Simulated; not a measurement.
All-electron atom: Es83+ in [Ne] 3s2 3p4.

All-electron calculation, scalar-relativistic Kohn-Sham, PBE, spin-unpolarised, spherical densities, point nucleus. Program: a radial shooting solver on a logarithmic mesh with Libxc functionals.

Energy parts (hartree):
| part | energy |
|---|---|
| total | -24465.6075 |
| kinetic | 31652.1341 |
| electron-nucleus | -57748.5311 |
| Hartree | 1877.9073 |
| exchange-correlation | -247.1178 |

Orbitals (lengths in bohr, moments of r in powers of bohr; <r^-3> diverges for s and p1/2; r(max) is where P^2 peaks):
orbital  occ.  eigenvalue (hartree)  <r^-3>    r(max)       <r^4>  <1/r>
1s          2             -5416.837       -  0.007033   1.298e-07  142.0
2s          2             -1270.663       -   0.04270  0.00001645  33.75
2p          6             -1079.459   66770   0.03734  0.00001603  26.80
3s          2             -504.3814       -    0.1177   0.0004677  13.13
3p          4             -449.8460   19480    0.1208   0.0005482  11.20

The highest occupied level is 3p at -12240.9 eV. The density falls to 0.001 e/bohr^3 at r = 0.42 bohr.

Timing: the calculation behind this took 0.06 s (wall time) on one thread (processor not recorded).
